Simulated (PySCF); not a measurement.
**Simulated absorption spectrum**

Compound: InMe2(nacnacMe), C9H19InN2.
SMILES: `CC1=CC(C)=[N](C)->[In]([CH3])([CH3])[N]1C`

Method used: TDDFT PBE0/def2-SVPD, vertical, gas phase, core orbitals frozen in the response, def2 core potentials past Kr (PySCF). Isolated species at its PBE0-D3(BJ)/def2-SVP geometry (one conformer only). Spin–orbit coupling is left out.

Each state is given a Gaussian of 0.25 eV full width at half maximum, with ε(max) = 2.175×10⁸ f / Δν̃ (Δν̃ the width in cm⁻¹). The width is an assumption, not a result. The curve ends short of the highest state used, and states not computed would add to its high-energy end.

| λ (nm) | ε (L mol⁻¹ cm⁻¹) |
| --- | --- |
| 237.7 | 11965 |
| 240.8 | 7214 |
| 243.9 | 3008 |
| 247.0 | 892 |
| 250.1 | 193 |
| 253.2 | 32 |
| 256.3 | 6 |
| 259.4 | 9 |
| 262.5 | 26 |
| 265.5 | 59 |
| 268.6 | 103 |
| 271.7 | 140 |
| 274.8 | 149 |
| 277.9 | 126 |
| 281.0 | 89 |
| 284.1 | 66 |
| 287.2 | 110 |
| 290.3 | 353 |
| 293.4 | 1098 |
| 296.5 | 2860 |
| 299.6 | 6183 |
| 302.7 | 11206 |
| 305.7 | 16999 |
| 308.8 | 22401 |
| 311.9 | 25453 |
| 315.0 | 25152 |
| 318.1 | 21789 |
| 321.2 | 16674 |
| 324.3 | 11353 |
| 327.4 | 6924 |
| 330.5 | 3807 |
| 333.6 | 1898 |
| 336.7 | 863 |
| 339.8 | 360 |
| 342.8 | 143 |
| 345.9 | 51 |

Question: Where are the band maxima, and which computed states make them?

Answer: 313 nm (3.96 eV), ε about 26000, made up of S1 (100%); 274 nm (4.52 eV), ε about 150, made up of S2 (100%) (ε in L mol⁻¹ cm⁻¹; maxima over ε = 5, shares over 10%). At its high-energy end, 5.22 eV, the curve is still rising (ε about 12000, from S4 and S5). The states used: S1 3.96 eV (f 0.239); S2 4.52 eV (f 0.0014); S3 5.11 eV (f 0.0000); S4 5.25 eV (f 0.033); S5 5.27 eV (f 0.093); S6 5.50 eV (f 0.0005); S7 5.67 eV (f 0.0074); S8 5.68 eV (f 0.0001); S9 5.73 eV (f 0.0000); S10 5.82 eV (f 0.044).

Question: On this curve, what absorbance would a 10⁻⁵ mol/L sample give at 248 nm over a 1 cm path?

Answer: 248 nm is 4.999 eV, where ε is about 560 L mol⁻¹ cm⁻¹, so A = ε c l ≈ 0.0056 (Beer–Lambert, with the gas-phase spectrum and the assumed width).

Question: What would ε be at 3.96 eV, the highest of these maxima, with half the width (0.125 eV)?

Answer: About 51500 L mol⁻¹ cm⁻¹ against 25700, a factor of about 2.00; a lone state at its own centre would give exactly 2.

The TDDFT PBE0/def2-SVPD run behind this (31 atoms in its input) took 3 min on 2 threads of Intel Xeon Platinum 8259CL, with a peak memory of 3.2 GiB. The host was shared with other jobs, which can slow a run.
